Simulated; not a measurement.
Bh3.125+, 103.875 electrons, occupied as 1s1.875 2s2 2p6 3s2 3p6 3d10 4s2 4p6 4d10 4f14 5s2 5p6 5d10 5f14 6s2 6p6 6d4 (fractional occupations, a model configuration).

All-electron calculation, scalar-relativistic Kohn-Sham, r2SCAN, spin-unpolarised, spherical densities, finite nucleus; meta-GGA in the generalised Kohn-Sham scheme; Fermi nuclear charge, rms radius 5.97 fm (estimated from 0.836 A^(1/3) + 0.57 fm). Program: a radial shooting solver on a logarithmic mesh with Libxc functionals.

Energy parts (hartree):
| part | energy |
|---|---|
| total | -40702.5072 |
| kinetic | 51671.2914 |
| electron-nucleus | -106580.0903 |
| Hartree | 14822.7883 |
| exchange-correlation | -616.4966 |

Orbitals (lengths in bohr, moments of r in powers of bohr; r(max) is where P^2 peaks):
1s: occ. 1.875; eigenvalue (hartree) -6258.933; r(max) 0.005933; <r> 0.01068
2s: occ. 2; eigenvalue (hartree) -1249.671; r(max) 0.03742; <r> 0.04477
2p: occ. 6; eigenvalue (hartree) -969.0472; r(max) 0.03384; <r> 0.04406
3s: occ. 2; eigenvalue (hartree) -332.0499; r(max) 0.1075; <r> 0.1163
3p: occ. 6; eigenvalue (hartree) -256.4008; r(max) 0.1144; <r> 0.1245
3d: occ. 10; eigenvalue (hartree) -205.6760; r(max) 0.09458; <r> 0.1145
4s: occ. 2; eigenvalue (hartree) -93.36625; r(max) 0.2382; <r> 0.2485
4p: occ. 6; eigenvalue (hartree) -68.77073; r(max) 0.2625; <r> 0.2749
4d: occ. 10; eigenvalue (hartree) -49.34936; r(max) 0.2651; <r> 0.2840
4f: occ. 14; eigenvalue (hartree) -30.65948; r(max) 0.2250; <r> 0.2715
5s: occ. 2; eigenvalue (hartree) -23.80433; r(max) 0.4794; <r> 0.4974
5p: occ. 6; eigenvalue (hartree) -15.79676; r(max) 0.5425; <r> 0.5693
5d: occ. 10; eigenvalue (hartree) -8.88108; r(max) 0.5988; <r> 0.6476
6s: occ. 2; eigenvalue (hartree) -4.79040; r(max) 0.9755; <r> 1.052
6p: occ. 6; eigenvalue (hartree) -2.77380; r(max) 1.184; <r> 1.314
5f: occ. 14; eigenvalue (hartree) -2.50946; r(max) 0.6823; <r> 0.8236
6d: occ. 4; eigenvalue (hartree) -1.18848; r(max) 1.575; <r> 1.867

The highest occupied level is 6d at -32.340 eV. The electron density at the nucleus is 2.439e+07 e/bohr^3 (large components only).

The calculation behind this took 0.21 s of wall time on one thread (processor not recorded).
